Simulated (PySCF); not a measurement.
Magnetic shielding above rings: a mixed set.

Probes without a nucleus sit at each ring's centroid and 1 Å off its mean plane on both sides; NICS is minus the shielding there, NICSzz its component along the normal. Level: GIAO PBE0/pcSseg-1 (PySCF, non-relativistic, gas phase) on the GFN2-xTB geometries, one conformer each. Atom numbers follow the mapped SMILES.

**Question.** Order these rings by mean NICS(1)zz, lowest (most negative) first (ppm).
A. ring C2–O3–C4–P5–C6 in `[CH3:1][c:2]1[o:3][cH:4][p:5][c:6]1[Cl:7]`
B. ring C3–C4–C5–C6–C8–C9 in `[CH3:1][PH2+:2][c:3]1[cH:4][cH:5][c:6]([Cl:7])[cH:8][cH:9]1` (charge +1)
C. ring C5–C6–P7–C8–S9 in `[CH3:1][Si:2]([CH3:3])([CH3:4])[c:5]1[cH:6][p:7][cH:8][s:9]1`
D. ring P2–C6–C7 in `[CH2:1]=[P:2]1([N:3]([CH3:4])[CH3:5])[CH:6]=[CH:7]1`
E. ring C5–C6–C7 in `[CH:1]#[C:2]/[CH:3]=[CH:4]/[C:5]1=[CH:6][CH2:7]1`
F. ring C5–C6–C7–O8–C9 in `[CH3:1]/[C:2]([F:3])=[P:4]\[c:5]1[cH:6][cH:7][o:8][cH:9]1`
G. ring C2–C3–C4–C5–N6 in `[F:1][c:2]1[cH:3][cH:4][cH:5][n-:6]1` (charge -1)

**Answer.** G (-30.9), C (-28.5), F (-26.6), B (-25.4), A (-23.0), E (-15.8), D (-9.3).

```json
{"SMILES": "Fc1ccc[n-]1", "ring": "5-membered ring with N; formal bonds all aromatic", "NICS(0)": "-15.3", "NICS(1)": "-11.6", "NICS(1)zz": "-30.9", "HOMA": "0.97", "rms pucker (Å)": "0.00", "ring atoms with four or more neighbours": "0"}
{"SMILES": "C[Si](C)(C)c1cpcs1", "ring": "5-membered ring with P and S; formal bonds all aromatic", "NICS(0)": "-12.1", "NICS(1)": "-12.2", "NICS(1)zz": "-28.5", "HOMA": "0.77", "rms pucker (Å)": "0.00", "ring atoms with four or more neighbours": "0"}
{"SMILES": "C/C(F)=P\\c1ccoc1", "ring": "5-membered ring with O; formal bonds all aromatic", "NICS(0)": "-11.4", "NICS(1)": "-10.0", "NICS(1)zz": "-26.6", "HOMA": "0.48", "rms pucker (Å)": "0.01", "ring atoms with four or more neighbours": "0"}
{"SMILES": "C[PH2+]c1ccc(Cl)cc1", "ring": "6-membered carbocycle; formal bonds all aromatic", "NICS(0)": "-8.2", "NICS(1)": "-10.5", "NICS(1)zz": "-25.4", "HOMA": "0.98", "rms pucker (Å)": "0.00", "ring atoms with four or more neighbours": "0"}
{"SMILES": "Cc1ocpc1Cl", "ring": "5-membered ring with O and P; formal bonds all aromatic", "NICS(0)": "-11.2", "NICS(1)": "-10.3", "NICS(1)zz": "-23.0", "HOMA": "0.49", "rms pucker (Å)": "0.00", "ring atoms with four or more neighbours": "0"}
{"SMILES": "C#C/C=C/C1=CC1", "ring": "3-membered carbocycle; formal bonds 1 double, 2 single", "NICS(0)": "-29.3", "NICS(1)": "-7.2", "NICS(1)zz": "-15.8", "HOMA": "–", "rms pucker (Å)": "0.00", "ring atoms with four or more neighbours": "1"}
{"SMILES": "C=P1(N(C)C)C=C1", "ring": "3-membered ring with P; formal bonds 1 double, 2 single", "NICS(0)": "-12.1", "NICS(1)": "-7.4", "NICS(1)zz": "-9.3", "HOMA": "–", "rms pucker (Å)": "0.00", "ring atoms with four or more neighbours": "1"}
```

NICS(0) gives another order. The isotropic NICS(1) gives another order. Over the 5 rings with a HOMA value its correlation coefficient with NICS(1)zz is -0.57. HOMA uses Krygowski's 1993 parameters; it is left out where a ring has a four-coordinate atom, a triple bond, no multiple bond or a kind of bond without parameters. NICS(1) and NICS(1)zz are means over the two faces.

Cost: 7 timed runs behind this (PBE0/pcSseg-1 NMR shielding; inputs of 9 to 20 atoms) needed 9.7 to 51 s of wall time each (median 31 s), on one thread of various Arm Neoverse and Intel Xeon processors (where recorded). Some hosts were shared with other jobs.
